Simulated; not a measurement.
`C[SiH2]C[AsH2]` + `CC(=N)S` → `C/N=C(\C)S` + `[SiH3]C[AsH2]`  (substitution at a C–Si bond)

Computed with an electronic-structure code on PBE0-D4/def2-TZVP structures; ΔE is electronic, products minus reactants. CBS: MP2 limit from def2 TZ/QZ plus the TZ coupled-cluster correction, frozen cores. DFT in def2-TZVPP. B3LYP here is the variant with VWN-RPA as its local correlation; programs differ in this. For As outer-core shells are correlated without core-valence functions, which leaves a few kJ/mol of doubt a bond. Scalar relativity is left out up to krypton. One conformer a species, not always the lowest.

`C[SiH2]C[AsH2]`:

Z-matrix (Å, degrees):
```
C
Si 1 1.870
H 1 1.093 2 110.8
H 1 1.093 2 111.2 3 120.1
H 1 1.092 2 110.7 3 -119.8
C 2 1.874 1 111.6 3 -59.6
H 2 1.491 1 109.9 3 179.8
H 2 1.491 1 109.8 3 61.5
As 6 1.979 2 112.6 1 -55.4
H 6 1.094 2 109.4 1 62.9
H 6 1.091 2 109.9 1 -178.7
H 9 1.524 6 96.5 2 -156.0
H 9 1.525 6 95.7 2 -63.3
```

`CC(=N)S`:

Z-matrix (Å, degrees):
```
C
C 1 1.494
H 1 1.093 2 110.6
H 1 1.093 2 110.6 3 -119.3
H 1 1.089 2 108.9 3 120.4
N 2 1.262 1 121.1 3 -120.4
S 2 1.781 1 116.7 3 59.5
H 6 1.019 2 112.9 1 -180.0
H 7 1.342 2 97.8 1 0.1
```

`C/N=C(\C)S`:

Z-matrix (Å, degrees):
```
C
N 1 1.445
H 1 1.097 2 112.3
H 1 1.090 2 109.1 3 119.6
H 1 1.097 2 112.1 3 -120.9
C 2 1.262 1 118.3 3 59.1
S 6 1.764 2 120.1 1 179.9
C 6 1.501 2 126.6 1 -0.0
H 7 1.343 6 94.8 2 0.0
H 8 1.089 6 112.2 2 179.8
H 8 1.093 6 110.0 2 58.8
H 8 1.093 6 109.9 2 -59.2
```

`[SiH3]C[AsH2]`:

Cartesian coordinates in Å:
```
Si 0.774 0.051 -0.967
C 0.380 -0.150 0.847
As -1.548 -0.014 1.282
H 2.237 -0.063 -1.230
H 0.315 1.386 -1.435
H 0.072 -0.999 -1.752
H 0.716 -1.122 1.215
H 0.890 0.609 1.445
H -2.025 -0.928 0.158
H -1.810 1.229 0.437
```

| level | ΔE (kcal/mol) | difference from CCSD(T)/CBS |
| --- | --- | --- |
| PBE-D4 | 16.0 | -0.8 |
| r2SCAN-D4 | 17.1 | 0.3 |
| PBE0-D4 | 16.3 | -0.5 |
| B3LYP-D4 | 15.9 | -0.9 |
| ωB97X-V | 15.7 | -1.1 |
| ωB97M-V | 16.7 | -0.1 |
| B2PLYP | 16.1 | -0.7 |
| PBE | 15.9 | -0.9 |
| r2SCAN | 17.1 | 0.3 |
| PBE0 | 16.3 | -0.5 |
| B3LYP | 15.8 | -1.0 |
| HF/def2-TZVPP | 16.1 | -0.7 |
| MP2/def2-TZVPP | 16.5 | -0.3 |
| SCS-MP2/def2-TZVPP | 15.9 | -0.9 |
| CCSD/def2-TZVPP | 16.5 | -0.3 |
| CCSD(T)/def2-TZVPP | 16.3 | -0.5 |
| HF/def2-QZVPP | 16.2 | -0.6 |
| MP2/def2-QZVPP | 16.8 | 0.0 |
| SCS-MP2/def2-QZVPP | 16.2 | -0.6 |
| HF/CBS(def2) | 16.2 | -0.6 |
| MP2/CBS(def2) | 17.0 | 0.2 |
| CCSD/CBS(def2) | 17.0 | 0.2 |
| CCSD(T)/CBS | 16.8 | 0 |

Largest T1 diagnostic among the species: 0.013.

CCSD(T)/CBS has its own doubt, a few kJ/mol and more with outer-core shells, so smaller differences from it don't rank the levels.

Wall-clock times of runs on species here (9 to 13 atoms): PBE-D4/def2-TZVPP single point (4 runs), 1.2 to 3.7 s each; r2SCAN-D4/def2-TZVPP single point (4 runs), 1.9 to 8.5 s each; wB97X-V/def2-TZVPP single point (4 runs), 3 to 13 s each; wB97M-V/def2-TZVPP single point (4 runs), 4.2 to 20 s each; PBE0-D4/def2-TZVP relaxation (4 runs), 8 to 48 s each; CCSD(T)/def2-TZVPP single point (4 runs), 23 s to 4 min each. They ran on 2 to 4 threads of various AMD EPYC and Arm Neoverse processors. The hosts were shared with other jobs. The program was a development build.
